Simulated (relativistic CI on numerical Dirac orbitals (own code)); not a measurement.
# Mt38+: sensitivity of the levels to the model

Base calculation: Dirac-Coulomb-Breit CI, orbitals from a KLI potential per configuration, model QED (radiative potential, 1s self-energy scaled to tabulated hydrogen-like ionisation energies), unscaled Slater integrals.

Configurations in the expansion (outside the closed core [Kr] 4d10 4f14): 5s²5p⁶5d³, 5s²5p⁶5d²5f, 5s²5p⁵5d⁴, 5s²5p⁶5d²5g, 5s²5p⁶5d²6s, 5s²5p⁵5d³5f, 5s5p⁶5d⁴, 5s²5p⁶5d5f6s, 5s²5p⁶5d²6p, 5s²5p⁵5d³5g, 5s5p⁶5d³5f, 5s²5p⁶5d5f5g, 5s²5p⁶5d6s6p, 5s²5p⁶5d²6d, 5s5p⁶5d³5g, 5s²5p⁶5d²7s, 5s²5p⁶5d²6g, 5s5p⁶5d³6s, 5s²5p⁶5d²7d, 5s²5p⁶5d²8s, 5s²5p⁶5d²8d, 5s²5p⁶5d5f², 5s²5p⁶5f³, 5s²5p⁶5f²5g, 5s²5p⁶5f²6s, 5s²5p⁵5d5f³, 5s²5p⁶5d6s², 5s²5p⁶5f6s², 5s²5p⁶5g6s², 5s²5p⁵5d5f6s², 5s²5p⁶5d6p², 5s²5p⁶5f6p², 5s²5p⁶5g6p², 5s²5p⁶6s6p², 5s²5p⁵5d5f6p². Double excitations out of closed p, d and f shells are left out; levels of such configurations are missing from the list, as are those of other unlisted configurations, and high levels can miss mixing partners. These lack a partner that the ground configuration has and come out too high: 5s²5p⁶5d²6p, 5s²5p⁵5d³5g, 5s5p⁶5d³5f, 5s²5p⁶5d²6d, 5s5p⁶5d³5g.

The lowest level and the first level of each name with at least 55 % of one term (blank where a level has no safe partner in the second run):

```csv
Level,Base (cm⁻¹),Shift (cm⁻¹)
5s²5p⁶5d³ ²D3/2,0,0
5s²5p⁶5d³ ⁴F5/2,250677,0
5s²5p⁶5d³ ⁴P1/2,279372,+3
5s²5p⁶5d³ ⁴F7/2,525226,+1
5s²5p⁶5d³ ²P1/2,558100,+4
5s²5p⁶5d³ ²H11/2,563648,+7
5s²5p⁶5d³ ²F7/2,585080,+7
5s²5p⁵5d⁴ ²I°13/2,1851032,+1136
```

At this charge energies of transitions that change n are usually good to better than 1 %, and those within a shell (Δn = 0) to a few per cent. Terms inside the open d or f shell come out 10 to 20 % too wide with unscaled integrals.

**Question.** One thing was changed in a second run, which moved the levels as shown. Which?
A. only the first 3 configurations
B. Breit term removed
C. QED terms removed
D. P86 correlation estimate
E. configuration mixing switched off

**Answer.** D. P86 correlation estimate. A correlation estimate moves all levels of a configuration together before mixing; mixed levels move by a weighted share.

LS names give the leading component of a level, which can be under half, so a name can repeat, a term be missing and a line seem to break the LS rules.

Time and hardware: of two timed runs behind this, the shorter took 17 s of wall time and the longer 18 s, on one thread of Intel Xeon Platinum 8375C (Ice Lake). The hosts were shared with other jobs, which can slow a run.
